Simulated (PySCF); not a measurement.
**Assignment exercise: C5H10O2Si**

Mapped SMILES: `[CH2:1]=[CH:2][C@:3]1([OH:4])[CH2:5][Si@@H:6]([OH:7])[CH2:8]1`; H(Xn) means a hydrogen on atom n. Ha(C1) is cis to C3; Ha(C5), Ha(C8) are cis to O7 on the ring; Hb(C1) is trans to C3; Hb(C5), Hb(C8) are trans to O7 on the ring.

PySCF 2.14.0 with density-fitted response routines calculation with GFN2-xTB geometry and PBE0/pcSseg-1 with gauge-including orbitals; non-relativistic, gas phase, fast rotation and ring inversion assumed for equivalent nuclei, one conformer.

Shifts are taken against calculated references (same method and geometry level): ¹³C (186.93 ppm), ¹H (31.72 ppm) against TMS.

**Question.** Assign these signals to the numbered atoms. ¹³C{¹H} NMR (computed): δ 157.4 (CH), 112.7 (CH2), 76.8 (C), 40.9 (CH2).

**Answer.** 
157.4 → C2, alkene CH: as expected for a trigonal carbon in a double bond
112.7 → C1, terminal =CH2 carbon: an sp2 carbon of a C=C bond
76.8 → C3, allylic fully substituted sp3 carbon bonded to O: pulled downfield by the heteroatom
40.9 → C5/C8, sp3 CH2 bonded to Si

**Question.** Assign these signals to the numbered atoms. ¹H NMR (300 MHz, computed): δ 6.34 (m, 1H), 5.37 (m, 1H), 5.28 (m, 1H), 5.20 (m, 1H), 2.02 (br s, 1H), 1.71 (m, 2H), 1.48 (m, 2H), 0.68 (br s, 1H).

**Answer.** 
```tsv
δ (ppm)	atoms	environment	reason
6.34	H(C2)	hydrogen on an alkene CH	attached to an sp2 carbon and in the plane of the double bond
5.37	Ha(C1)	hydrogen on a terminal =CH2 carbon	olefinic region
5.28	H(Si6)	hydrogen on a silicon bonded to 2 C, O, in a 4-membered ring	–
5.20	Hb(C1)	hydrogen on a terminal =CH2 carbon	attached to an sp2 carbon and in the plane of the double bond
2.02	H(O7)	hydrogen on an oxygen bonded to Si	exchangeable; this is the value without hydrogen bonding to other molecules
1.71	Hb(C5)/Hb(C8)	hydrogen on an sp3 CH2 bonded to Si	–
1.48	Ha(C5)/Ha(C8)	hydrogen on an sp3 CH2 bonded to Si	–
0.68	H(O4)	hydrogen on an alcohol oxygen	exchangeable, gas-phase position
```

Ha(C1) and H(Si6); H(Si6) and Hb(C1) lie closer than the usual error of such a calculation, so a measured spectrum could show them in the other order.

The OH or NH signal is concentration- and solvent-dependent in practice; the value given is the gas-phase one. Shifts are as computed. Against solution values, carbons near 30 ppm lie about +3 ppm off and those near 130 ppm about +5 ppm. Of 1211 compounds with measured shifts, 218 miss one by over three times the rms of a fit or turn the order of signals round; such compounds aren't used in these exercises. No couplings were computed; multiplicities are counted from neighbouring protons, with m where these are inequivalent, close in shift, in a saturated or five-membered ring or joined by F or P, and br s for small geminal =CH2 splittings.

Time and hardware: the PBE0/pcSseg-1 NMR shielding run behind this (18 atoms in its input) took 2 min (wall time) on one thread of Intel Xeon at 2.5 GHz, with a peak memory of 0.86 GiB. The host was shared with other jobs, which can slow a run.
